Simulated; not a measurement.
Reaction (isomerisation): `B1CC[SiH2]1` → `B1C[SiH2]C1`

Isolated molecules relaxed with PBE0-D4/def2-TZVP; ΔE leaves out vibrations. CCSD(T)/CBS is the MP2 limit (def2-TZVPP, def2-QZVPP) plus CCSD(T) − MP2 in def2-TZVPP, frozen cores. Functionals use def2-TZVPP.

| level | ΔE (kJ/mol) |
| --- | --- |
| B97M-V | -115.2 |
| PBE0-D4 | -109.1 |
| BHLYP-D4 | -106.0 |
| MP2/def2-TZVPP | -117.5 |

What does CCSD(T)/CBS give? (Estimate.)

The program gave: -109.6 kJ/mol. The listed levels differ from it by -5.6, 0.5, 3.6, -7.9 kJ/mol.

What do rigid-rotor, harmonic-oscillator terms from PBE0-D4/def2-TZVP frequencies (298.15 K, 1 bar) make of the CCSD(T)/CBS value? (Estimate.)

The program gave: ΔZPE = +0.9 kJ/mol, ΔH = -109.3 kJ/mol, ΔS = -6 J/(mol·K), ΔG = -107.5 kJ/mol.

Largest T1 diagnostic among the species: 0.012.

Leaving LDA and LC-ωPBE aside and taking each functional with its dispersion term where it has one, the values, not all of them listed here, spread over 12.5 kJ/mol, from r2SCAN-D4 to ωB97X-V. LDA lies −7.1 kJ/mol from PBE without D4. At CCSD(T), def2-SVP lies +9.6 kJ/mol from the extrapolated value and def2-TZVPP +1.9 kJ/mol.

CCSD(T)/CBS has its own doubt, a few kJ/mol and more with outer-core shells, so smaller differences from it don't rank the levels.

Wall times of runs on species here (11 atoms): CCSD(T)/def2-SVP single point (2 runs), 3.2 to 4.8 s each; BHLYP-D4/def2-TZVPP single point (2 runs), 3.1 to 6.5 s each; PBE0-D4/def2-TZVP relaxation (2 runs), 32 to 42 s each; CCSD(T)/def2-TZVPP single point (2 runs), 6.1 to 9.8 min each. They ran on 2 threads of Arm Neoverse V1 or Arm Neoverse V2. The hosts were shared, and the program was a development build.
